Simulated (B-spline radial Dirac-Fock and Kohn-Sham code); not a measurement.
Core-hole lifetimes of Fm²⁺

System: the Fm²⁺ ion in the configuration 1s2 2s2 2p6 3s2 3p6 3d10 4s2 4p6 4d10 4f14 5s2 5p6 5d10 5f12 6s2 6p6, inside a Watson sphere of charge -2 and radius 2.4 Å (a model of the Madelung potential; inside it an electron's potential energy is raised by 12.0 eV).

Calculated with an atomic code on a B-spline grid, using a relativistic independent-particle model: LDA orbitals of the hole state, radiative multipoles to third order, Auger rates from the Coulomb interaction with a continuum orbital, Dirac-Fock energies.

Partial widths are in eV. Coster-Kronig decay leaves a hole in the same principal shell; its rates are the weakest part of the model, often 1.5 to 2.5 times too large and more for N holes. Holes without an open Auger channel, or with an unreliable SCF state, are not listed.

```csv
hole,radiative,Auger,Coster-Kronig,total,fluorescence yield,lifetime (fs)
K (1s),127,2.42,0,129,0.981,0.00510
L1 (2s),3.79,2.36,11.3,17.5,0.217,0.0376
L2 (2p1/2),6.42,3.15,2.67,12.2,0.525,0.0537
L3 (2p3/2),5.28,5.04,0,10.3,0.511,0.0638
M1 (3s),0.196,1.86,18.4,20.5,0.00955,0.0321
M2 (3p1/2),0.205,1.95,14.7,16.8,0.0122,0.0391
M3 (3p3/2),0.231,2.93,9.01,12.2,0.0190,0.0541
M4 (3d3/2),0.320,4.06,0.463,4.84,0.0661,0.136
M5 (3d5/2),0.292,4.38,0,4.68,0.0625,0.141
N1 (4s),0.0134,0.604,15.5,16.1,0.000834,0.0408
N2 (4p1/2),0.0160,0.648,11.7,12.3,0.00130,0.0534
N3 (4p3/2),0.0107,0.750,9.05,9.81,0.00109,0.0671
N4 (4d3/2),0.00756,0.895,5.36,6.26,0.00121,0.105
N5 (4d5/2),0.00588,1.02,5.84,6.87,0.000855,0.0958
```
